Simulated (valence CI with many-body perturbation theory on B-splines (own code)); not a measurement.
**Forbidden lines of Es⁴⁹⁺**

Method: relativistic CI+MBPT: four valence electrons over a frozen Dirac-Fock core [Kr] 4d10, radial functions for each j: 7 s, 7 p, 7 d, 7 f, 4 g, 2 h, with the one-electron correlation potential Σ1 (screened to all orders), the two-electron term Σ2, the three-electron term Σ3, Breit, model QED; selected single and double excitations, second order for the rest, scaled by the run's own slope (own B-spline code, finite nucleus).

The last digits are not significant, and no measured levels were compared; by estimate large intervals hold to a few tenths of a per cent, small ones and those within an open d or f shell to about a per cent. The list stops below the first excitations out of the core.

Lines 51 to 100 of 120 in falling wavelength, among levels below 2236000 cm⁻¹, chosen from the decays that carry over 1 % of a level's rate. Wavelengths and rates use the calculated energies. Weak lines are less certain than strong ones. Lines between different terms over intervals too small for the method are left out, as are lines whose strength nearly cancels. Where a level lies close to another of its J and parity, the split of strength between their lines is uncertain. Branching is blank where the lifetime is uncertain.

Levels are named by their leading jj configuration (3d3/2^4 stands for four electrons in 3d with j = 3/2), which in mixed levels can hold well under half, so a name can repeat and another be missing. Letters in brackets count levels of one name in rising energy.

```
λ vac (Å)                      Upper                    Lower  Type   A (s⁻¹)  Branch %
    665.5  (4f5/2^2 4f7/2^2) J=3 [a]  (4f5/2^3 4f7/2) J=2 [b]    M1  9.46e+03       5.9
    665.4  (4f5/2^2 4f7/2^2) J=4 [a]  (4f5/2^3 4f7/2) J=3 [b]    M1  4.24e+03       1.9
    656.8    (4f5/2^3 4f7/2) J=2 [a]            (4f5/2^4) J=2    M1  4.79e+04      99.8
    653.8  (4f5/2^2 4f7/2^2) J=7 [a]  (4f5/2^3 4f7/2) J=6 [a]    M1  6.91e+04      62.1
    650.8  (4f5/2^2 4f7/2^2) J=4 [b]  (4f5/2^3 4f7/2) J=5 [b]    M1  9.46e+03       9.4
    642.2  (4f5/2^2 4f7/2^2) J=8 [a]      (4f5/2^3 4f7/2) J=7    M1  3.10e+04      31.8
    631.9  (4f5/2^2 4f7/2^2) J=2 [a]  (4f5/2^3 4f7/2) J=3 [b]    M1  3.41e+04      19.2
    631.3    (4f5/2^3 4f7/2) J=5 [c]  (4f5/2^3 4f7/2) J=4 [a]    M1  3.83e+03      25.2
    630.6    (4f5/2^3 4f7/2) J=3 [b]            (4f5/2^4) J=2    M1  1.08e+05      93.8
    626.3  (4f5/2^2 4f7/2^2) J=1 [a]  (4f5/2^3 4f7/2) J=2 [b]    M1  5.74e+04      48.5
    625.2  (4f5/2^2 4f7/2^2) J=4 [a]  (4f5/2^3 4f7/2) J=3 [a]    M1  4.81e+04      21.5
    622.1  (4f5/2^2 4f7/2^2) J=5 [b]  (4f5/2^3 4f7/2) J=5 [b]    M1  4.03e+04      50.7
    620.4  (4f5/2^2 4f7/2^2) J=3 [a]  (4f5/2^3 4f7/2) J=3 [b]    M1  3.23e+03       2.0
    615.4    (4f5/2^3 4f7/2) J=3 [c]  (4f5/2^3 4f7/2) J=4 [a]    M1  3.93e+02       3.3
    612.5  (4f5/2^2 4f7/2^2) J=6 [b]  (4f5/2^3 4f7/2) J=5 [b]    M1  3.12e+04      48.4
    612.2    (4f5/2^3 4f7/2) J=4 [c]  (4f5/2^3 4f7/2) J=5 [a]    M1  3.27e+02       1.6
    609.5  (4f5/2^2 4f7/2^2) J=2 [b]  (4f5/2^3 4f7/2) J=2 [b]    M1  8.42e+04      60.0
    597.0  (4f5/2^2 4f7/2^2) J=3 [a]  (4f5/2^3 4f7/2) J=2 [a]    M1  8.95e+04      55.8
    595.5  (4f5/2^2 4f7/2^2) J=2 [a]  (4f5/2^3 4f7/2) J=3 [a]    M1  3.27e+04      18.4
    592.1    (4f5/2^3 4f7/2) J=6 [b]  (4f5/2^3 4f7/2) J=5 [a]    M1  5.97e+04      93.2
    590.0    (4f5/2^3 4f7/2) J=2 [b]            (4f5/2^4) J=2    M1  1.83e+04      98.9
    585.3  (4f5/2^2 4f7/2^2) J=3 [a]  (4f5/2^3 4f7/2) J=3 [a]    M1  5.07e+04      31.6
    574.6    (4f5/2^3 4f7/2) J=4 [a]            (4f5/2^4) J=4    M1  9.12e+04      99.7
    571.5  (4f5/2^2 4f7/2^2) J=2 [b]  (4f5/2^3 4f7/2) J=3 [b]    M1  1.46e+04      10.4
    571.1  (4f5/2^2 4f7/2^2) J=6 [a]  (4f5/2^3 4f7/2) J=5 [a]    M1  1.35e+05      89.0
    569.4  (4f5/2^2 4f7/2^2) J=5 [a]  (4f5/2^3 4f7/2) J=6 [a]    M1  5.85e+03       3.6
    551.6  (4f5/2^2 4f7/2^2) J=2 [b]  (4f5/2^3 4f7/2) J=2 [a]    M1  4.01e+04      28.5
    550.1  (4f5/2^2 4f7/2^2) J=2 [a]  (4f5/2^3 4f7/2) J=1 [a]    M1  1.09e+05      61.3
    547.7  (4f5/2^2 4f7/2^2) J=2 [c]  (4f5/2^3 4f7/2) J=2 [b]    M1  1.22e+04       7.1
    546.4      (4f5/2^2 4f7/2^2) J=9      (4f5/2^3 4f7/2) J=8    M1  7.56e+04      99.7
    543.9  (4f5/2^2 4f7/2^2) J=4 [b]  (4f5/2^3 4f7/2) J=3 [b]    M1  2.94e+04      29.1
    541.3  (4f5/2^2 4f7/2^2) J=4 [a]  (4f5/2^3 4f7/2) J=4 [a]    M1  1.27e+05      56.6
    531.3    (4f5/2^3 4f7/2) J=5 [c]  (4f5/2^3 4f7/2) J=5 [a]    M1  2.62e+03      17.3
    528.5  (4f5/2^2 4f7/2^2) J=5 [a]  (4f5/2^3 4f7/2) J=4 [a]    M1  1.00e+05      62.3
    519.8  (4f5/2^2 4f7/2^2) J=8 [b]      (4f5/2^3 4f7/2) J=7    M1  3.76e+04      97.0
    516.8  (4f5/2^2 4f7/2^2) J=2 [c]  (4f5/2^3 4f7/2) J=3 [b]    M1  3.52e+04      20.6
    516.7  (4f5/2^2 4f7/2^2) J=4 [b]  (4f5/2^3 4f7/2) J=3 [a]    M1  3.23e+04      32.0
    516.5  (4f5/2^2 4f7/2^2) J=3 [b]  (4f5/2^3 4f7/2) J=2 [b]    M1  1.34e+04      19.2
    515.2  (4f5/2^2 4f7/2^2) J=1 [a]  (4f5/2^3 4f7/2) J=1 [a]    M1  6.01e+04      50.8
    511.1  (4f5/2^2 4f7/2^2) J=3 [a]  (4f5/2^3 4f7/2) J=4 [a]    M1  6.58e+03       4.1
    503.0    (4f5/2^3 4f7/2) J=3 [a]            (4f5/2^4) J=4    M1  3.21e+04      84.9
    500.5  (4f5/2^2 4f7/2^2) J=2 [c]  (4f5/2^3 4f7/2) J=2 [a]    M1  5.28e+04      30.8
    492.2  (4f5/2^2 4f7/2^2) J=2 [c]  (4f5/2^3 4f7/2) J=3 [a]    M1  4.76e+04      27.8
    488.9  (4f5/2^2 4f7/2^2) J=3 [b]  (4f5/2^3 4f7/2) J=3 [b]    M1  1.18e+04      16.9
    486.6  (4f5/2^2 4f7/2^2) J=6 [b]      (4f5/2^3 4f7/2) J=7    M1  1.16e+03       1.8
    486.5  (4f5/2^2 4f7/2^2) J=4 [c]  (4f5/2^3 4f7/2) J=3 [b]    M1  1.27e+05      80.2
    479.7    (4f5/2^3 4f7/2) J=3 [b]            (4f5/2^4) J=4    M1  7.05e+03       6.1
    475.3  (4f5/2^2 4f7/2^2) J=7 [b]      (4f5/2^3 4f7/2) J=8    M1  2.47e+04          
    474.3  (4f5/2^2 4f7/2^2) J=3 [b]  (4f5/2^3 4f7/2) J=2 [a]    M1  1.53e+04      21.9
    472.1  (4f5/2^2 4f7/2^2) J=5 [b]  (4f5/2^3 4f7/2) J=6 [a]    M1  3.12e+04      39.2
```

Run time: the run behind this took 2.5 min on one thread of Intel Xeon at 2.3 GHz. The host was shared, so the time is rough.
